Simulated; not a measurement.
Consider the formal exchange of groups at the Si–C bond: `NC(=O)[SiH3]` + `CC[AsH][SiH3]` → `[SiH3]C[AsH][SiH3]` + `CC(N)=O`.

Program: an electronic-structure code. Geometries: PBE0-D4/def2-TZVP. ΔE: electronic, gas phase. CCSD(T)/CBS is the MP2 limit (def2-TZVPP, def2-QZVPP) plus CCSD(T) − MP2 in def2-TZVPP, frozen cores. For As outer-core shells are correlated without core-valence functions, which leaves a few kJ/mol of doubt a bond. Scalar relativity is left out up to krypton. One conformer a species, not always the lowest.

```
             species  CCSD(T)/def2-TZVPP energy (Eh)
      `NC(=O)[SiH3]`                      -459.89488
     `CC[AsH][SiH3]`                     -2604.99367
`[SiH3]C[AsH][SiH3]`                     -2856.00911
           `CC(N)=O`                      -208.89662
```

(1) Work out ΔE.

Largest T1 diagnostic among the species: 0.016.

## Answers

(1) ΔE = (-2856.00911) + (-208.89662) − (-459.89488) − (-2604.99367) = -0.01718 Eh = -45.1 kJ/mol. CCSD(T)/CBS gives -44.6 kJ/mol.

From PBE to PBE0 (25 % exact exchange), in def2-TZVPP and without D4, ΔE moves by −7.4 kJ/mol. In def2-TZVPP, CCSD(T) changes the Hartree–Fock value by +7.3 kJ/mol (the triples alone add +1.8 kJ/mol) and MP2 changes it by +5.1 kJ/mol.

Wall times of runs on species here (9 to 13 atoms): PBE0-D4/def2-TZVPP single point (4 runs), 1.5 to 6 s each; CCSD(T)/def2-TZVPP single point (4 runs), 42 s to 6.6 min each. They ran on 2 to 4 threads of Arm Neoverse V1 or Arm Neoverse V2. The hosts were shared, and the program was a development build.
